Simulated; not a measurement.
Ionisation ladder of californium, from Cf XLV to Cf LXVI. Each ion is in the ground configuration listed by NIST, and IE = E(next ion) - E(this ion). Calculated with a radial shooting solver on a logarithmic mesh with Libxc functionals: scalar-relativistic Kohn-Sham, PBE, spin-unpolarised, spherical densities, point nucleus.

Cf XLV: configuration [Kr] 4d10 4f8; IE, Delta-SCF (eV) 2203.6; -e(HOMO) (eV) 2165.4; HOMO 4f; IE, NIST (eV) 2130; kind theory; error (eV) +73.6
Cf XLVI: configuration [Kr] 4d10 4f7; IE, Delta-SCF (eV) 2282.5; -e(HOMO) (eV) 2243.8; HOMO 4f; IE, NIST (eV) 2220; kind theory; error (eV) +62.5
Cf XLVII: configuration [Kr] 4d10 4f6; IE, Delta-SCF (eV) 2362.4; -e(HOMO) (eV) 2323.2; HOMO 4f; IE, NIST (eV) 2320; kind theory; error (eV) +42.4
Cf XLVIII: configuration [Kr] 4d10 4f5; IE, Delta-SCF (eV) 2443.3; -e(HOMO) (eV) 2403.7; HOMO 4f; IE, NIST (eV) 2410; kind theory; error (eV) +33.3
Cf XLIX: configuration [Kr] 4d10 4f4; IE, Delta-SCF (eV) 2525.2; -e(HOMO) (eV) 2485.1; HOMO 4f; IE, NIST (eV) 2490; kind theory; error (eV) +35.2
Cf L: configuration [Kr] 4d10 4f3; IE, Delta-SCF (eV) 2608.1; -e(HOMO) (eV) 2567.5; HOMO 4f; IE, NIST (eV) 2580; kind theory; error (eV) +28.1
Cf LI: configuration [Kr] 4d10 4f2; IE, Delta-SCF (eV) 2692.0; -e(HOMO) (eV) 2651.0; HOMO 4f; IE, NIST (eV) 2670; kind theory; error (eV) +22.0
Cf LII: configuration [Kr] 4d10 4f1; IE, Delta-SCF (eV) 2776.8; -e(HOMO) (eV) 2735.4; HOMO 4f; IE, NIST (eV) 2750; kind theory; error (eV) +26.8
Cf LIII: configuration [Kr] 4d10; IE, Delta-SCF (eV) 3221.5; -e(HOMO) (eV) 3184.7; HOMO 4d; IE, NIST (eV) 3186; kind theory; error (eV) +35.5
Cf LIV: configuration [Kr] 4d9; IE, Delta-SCF (eV) 3300.8; -e(HOMO) (eV) 3263.7; HOMO 4d; IE, NIST (eV) 3261; kind theory; error (eV) +39.8
Cf LV: configuration [Kr] 4d8; IE, Delta-SCF (eV) 3380.6; -e(HOMO) (eV) 3343.3; HOMO 4d; IE, NIST (eV) 3340; kind theory; error (eV) +40.6
Cf LVI: configuration [Kr] 4d7; IE, Delta-SCF (eV) 3461.1; -e(HOMO) (eV) 3423.5; HOMO 4d; IE, NIST (eV) 3424; kind theory; error (eV) +37.1
Cf LVII: configuration [Kr] 4d6; IE, Delta-SCF (eV) 3542.0; -e(HOMO) (eV) 3504.2; HOMO 4d; IE, NIST (eV) 3503; kind theory; error (eV) +39.0
Cf LVIII: configuration [Kr] 4d5; IE, Delta-SCF (eV) 3623.6; -e(HOMO) (eV) 3585.4; HOMO 4d; IE, NIST (eV) 3581; kind theory; error (eV) +42.6
Cf LIX: configuration [Kr] 4d4; IE, Delta-SCF (eV) 3705.6; -e(HOMO) (eV) 3667.2; HOMO 4d; IE, NIST (eV) 3747; kind theory; error (eV) -41.4
Cf LX: configuration [Kr] 4d3; IE, Delta-SCF (eV) 3788.2; -e(HOMO) (eV) 3749.5; HOMO 4d; IE, NIST (eV) 3828; kind theory; error (eV) -39.8
Cf LXI: configuration [Kr] 4d2; IE, Delta-SCF (eV) 3871.3; -e(HOMO) (eV) 3832.4; HOMO 4d; IE, NIST (eV) 3915; kind theory; error (eV) -43.7
Cf LXII: configuration [Kr] 4d1; IE, Delta-SCF (eV) 3954.9; -e(HOMO) (eV) 3915.7; HOMO 4d; IE, NIST (eV) 3998; kind theory; error (eV) -43.1
Cf LXIII: configuration [Kr]; IE, Delta-SCF (eV) 4445.0; -e(HOMO) (eV) 4407.2; HOMO 4p; IE, NIST (eV) 4329; kind theory; error (eV) +116.0
Cf LXIV: configuration [Ar] 3d10 4s2 4p5; IE, Delta-SCF (eV) 4528.3; -e(HOMO) (eV) 4490.3; HOMO 4p; IE, NIST (eV) 4407; kind theory; error (eV) +121.3
Cf LXV: configuration [Ar] 3d10 4s2 4p4; IE, Delta-SCF (eV) 4611.7; -e(HOMO) (eV) 4573.6; HOMO 4p; IE, NIST (eV) 4494; kind theory; error (eV) +117.7
Cf LXVI: configuration [Ar] 3d10 4s2 4p3; IE, Delta-SCF (eV) 4695.3; -e(HOMO) (eV) 4657.1; HOMO 4p; IE, NIST (eV) 4570; kind theory; error (eV) +125.3

Reference values: NIST Atomic Spectra Database (exp. = measured, semi-emp. = semi-empirical, theory = theoretical value adopted there). The ionisation energy per charge of the ion left behind rises most, in proportion, at Cf LIII ([Kr] 4d10), from 53.401 to 60.783 eV. Spin polarisation and multiplet splitting are left out, so open shells lie too high by an amount that depends on their filling. Spin-orbit splitting is averaged out at the scalar-relativistic level.

Beside tabulated values, note that spin-unpolarised runs miss the spin-polarisation part of the exchange energy of open shells, and scalar-relativistic runs lack spin-orbit coupling.

Time and hardware: 23 timed runs behind this took 0.1 to 0.14 s of wall time each (median 0.12 s), on one thread (processor not recorded).
